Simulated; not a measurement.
All-electron atom: At37+ in [Kr] 4d9 4f3 (not the ground configuration).

Method: scalar-relativistic Kohn-Sham, PW91, spin-unpolarised, spherical densities, finite nucleus; Fermi nuclear charge, rms radius 5.5391 fm; computed with a radial shooting solver on a logarithmic mesh with Libxc functionals.

Energy parts (hartree):
| part | energy |
|---|---|
| total | -22077.2365 |
| kinetic | 25312.1175 |
| electron-nucleus | -52608.7109 |
| Hartree | 5571.3247 |
| exchange-correlation | -351.9679 |

Orbitals (lengths in bohr, moments of r in powers of bohr; r(max) is where P^2 peaks):
| orbital | occ. | eigenvalue (hartree) | r(max) |
|---|---|---|---|
| 1s | 2 | -3577.709 | 0.009303 |
| 2s | 2 | -693.5340 | 0.05433 |
| 2p | 6 | -598.2954 | 0.04555 |
| 3s | 2 | -210.0085 | 0.1530 |
| 3p | 6 | -182.9066 | 0.1538 |
| 3d | 10 | -156.7244 | 0.1253 |
| 4s | 2 | -86.06885 | 0.3337 |
| 4p | 6 | -76.53726 | 0.3494 |
| 4d | 9 | -66.33968 | 0.3470 |
| 4f | 3 | -56.03983 | 0.2924 |

The highest occupied level is 4f at -1524.9 eV. The electron density at the nucleus is 3.805e+06 e/bohr^3 (large components only). The density falls to 0.001 e/bohr^3 at r = 1.04 bohr. Summed over all electrons, <r^2> = 3.486 bohr^2, which gives a Langevin (diamagnetic) susceptibility term of -2.76 x 10^-6 cm^3/mol.

The calculation behind this took 0.17 s (wall time) on one thread (processor not recorded).
